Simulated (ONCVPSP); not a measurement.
# At: one change to an ONCV potential, before and after

At, optimised norm-conserving Vanderbilt (ONCV), made with ONCVPSP 4.0.1 (PBE, scalar-relativistic). Core [Kr] 4d10 4f14, reference 5s2 5p6 5d10 6s1.5 6p5.5. Waves: 5s+6s: rc 1.20 bohr, ncon 3, nbas 6, qcut 11 1/bohr, 2 projectors; 5p+6p: rc 1.40 bohr, ncon 5, nbas 10, qcut 12.5 1/bohr, 2 projectors; 5d: rc 1.55 bohr, ncon 4, nbas 9, qcut 12 1/bohr, 2 projectors, debl 2.8 Ha. Local part: polynomial inside 1.05 bohr (lpopt 5, dvloc0 0 Ha). Core correction: Teter function, fcfact 4.75, rcfact 1.2.

All-electron outer shells of the reference configuration (PBE, scalar-relativistic, ld1.x):

```json
{"shell": "4d", "level (eV)": "-489.55", "outermost node (bohr)": "0.18", "outermost maximum (bohr)": "0.37"}
{"shell": "4f", "level (eV)": "-195.36", "outermost node (bohr)": "–", "outermost maximum (bohr)": "0.33"}
{"shell": "5s", "level (eV)": "-187.38", "outermost node (bohr)": "0.43", "outermost maximum (bohr)": "0.74"}
{"shell": "5p", "level (eV)": "-117.67", "outermost node (bohr)": "0.46", "outermost maximum (bohr)": "0.82"}
{"shell": "5d", "level (eV)": "-40.40", "outermost node (bohr)": "0.49", "outermost maximum (bohr)": "0.97"}
{"shell": "6s", "level (eV)": "-19.85", "outermost node (bohr)": "0.93", "outermost maximum (bohr)": "1.70"}
{"shell": "6p", "level (eV)": "-6.98", "outermost node (bohr)": "1.07", "outermost maximum (bohr)": "2.16"}
```

Change: d: rc 2.24.

Cutoffs: the cutoffs (Ha) at which the residual kinetic energy of the hardest occupied pseudo-wave falls to 1 and 0.1 mHa per electron; they do not see the model core or the augmentation charge, which bear on the density cutoff. Errors are all-electron minus pseudo energies relative to the spin-unpolarised reference configuration.

Q: Predict the effect on cutoff, ghosts and configuration errors.

A: The potential gets neither clearly harder nor softer (53 Ha and 61 Ha → 53 Ha and 61 Ha); the p channel sets the loose cutoff, while the largest relative change is in d, which becomes harder; of the 4 tests that both files solve, the error grows in 2 and shrinks in 1 by more than 15 % and 0.3 meV (median size 8.1 → 6.6 meV); neither file shows a bound ghost.

```tsv
quantity	base	changed
cutoff, loose	53 Ha	53 Ha
cutoff, tight	61 Ha	61 Ha
loose cutoff by channel	s 46 Ha, p 53 Ha, d 33 Ha	s 46 Ha, p 53 Ha, d 46 Ha
bound ghosts	none	none
GHOST(+) flags under 300 eV	s at 264.4 eV	s at 264.4 eV
error for 5s2 5p6 5d10 6s2 6p5, meV [ΔE -6.39 eV]	+0.7	+1.7
error for 5s2 5p6 5d10 6s2 6p4, meV [ΔE 4.09 eV]	-3.8	-2.4
error for 5s2 5p6 5d10 6s2 6p3, meV [ΔE 22.79 eV]	-12	-11
error for 5s2 5p6 5d9 6s2 6p5, meV [ΔE 39.98 eV]	-30	-737
s: phases at 1.22 bohr within 0.05 rad from the reference energy up to (Ha; the scan ends near 5)	to the end of the scan	to the end of the scan
p: phases at 1.42 bohr within 0.05 rad from the reference energy up to (Ha; the scan ends near 5)	to the end of the scan	to the end of the scan
rms error of d²Exc/dni dnj with the model core, mHa	1.07	2.31
```

Time and hardware: of two timed runs behind this, the shorter took 4.8 s of wall time and the longer 4.9 s, on one thread (processor not recorded).
